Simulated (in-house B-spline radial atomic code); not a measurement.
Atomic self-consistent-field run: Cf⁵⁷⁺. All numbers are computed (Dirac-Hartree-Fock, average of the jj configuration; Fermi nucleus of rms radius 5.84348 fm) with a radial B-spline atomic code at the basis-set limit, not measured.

In the input, a minus or plus after the letter marks the j = l - 1/2 or j = l + 1/2 subshell.

Command:
```bash
python run_scf.py task.json out
```
Settings (nuclear radius in fm, mass in u):
```
Z                98
configuration    1s2 2s2 2p6 3s2 3p6 3d10 4s2 4p6 4d-4 4d+1
hamiltonian      dirac
method           hf
spin_polarised   False
nucleus          fermi
rms_radius       5.84348
atomic_mass      251.07959
speed_of_light   137.035999084
```

Output (hartree, bohr):
```
 radial grid: 55 intervals, B-splines of order 8, outer radius 1.8024 bohr

 iter        energy (Eh)    residual
    1      -30384.351084    1.44e+01
    2      -30552.275207    1.74e+00
    3      -30555.006206    7.48e-01
    4      -30555.515722    3.23e-01
    5      -30555.630055    4.34e-02
    6      -30555.632278    2.67e-04
    7      -30555.632279    7.43e-06
    8      -30555.632279    7.33e-08

 total energy                    -30555.63228
 kinetic                           39403.7870
 electron-nucleus                 -75360.1670
 electron-electron                  5400.7476

 first-order corrections (not in the total)
   Gaunt                            51.4174
   retardation                      -5.2627
   frequency dependence             -1.3695
   self-energy                      44.8402
   Uehling                         -12.3858
   Wichmann-Kroll                    0.7055
   recoil                            0.0387

 orbital      occ     eigenvalue          <r>       <r^2>       <1/r>     <1/r^2>       r_max    small
 1s1/2      2.000     -5112.6854    0.0124005 0.000218056     137.731     54687.9    0.007214  1.48e-01
 2s1/2      2.000     -1079.1792    0.0511193  0.00317119     35.3738     9234.16     0.04395  3.53e-02
 2p1/2      2.000     -1046.2024    0.0410479  0.00215603     35.3284     3016.39     0.03081  3.55e-02
 2p3/2      4.000      -852.0942    0.0520594  0.00330572     24.5352     828.819     0.04049  2.92e-02
 3s1/2      2.000      -363.3867     0.132101   0.0201192     12.9325     2254.27      0.1239  1.25e-02
 3p1/2      2.000      -348.6362     0.123598   0.0179381     12.8312     769.166      0.1142  1.25e-02
 3p3/2      4.000      -301.5203     0.142204   0.0235022     9.99244     217.208      0.1328  1.07e-02
 3d3/2      4.000      -279.2636     0.122123    0.017429     9.85002     122.243      0.1015  1.05e-02
 3d5/2      6.000      -269.7690      0.12775   0.0189447     9.30042     106.085      0.1065  1.01e-02
 4s1/2      2.000      -167.1105     0.268557   0.0813809      5.9988     726.053      0.2646  5.39e-03
 4p1/2      2.000      -160.6319     0.263704   0.0790991     5.91585     249.358       0.259  5.31e-03
 4p3/2      4.000      -144.5031     0.291563   0.0963653     4.94493     73.9261      0.2886  4.74e-03
 4d3/2      4.000      -134.8403     0.278741   0.0890407     4.81887     41.3354      0.2717  4.56e-03
 4d5/2      1.000      -131.7204     0.286226   0.0937352     4.63718     36.5165      0.2797  4.43e-03
```


For the Dirac Hamiltonian the kinetic term is c α·p + (β - 1)c².

The calculation behind this took 0.53 s on one thread (processor not recorded).
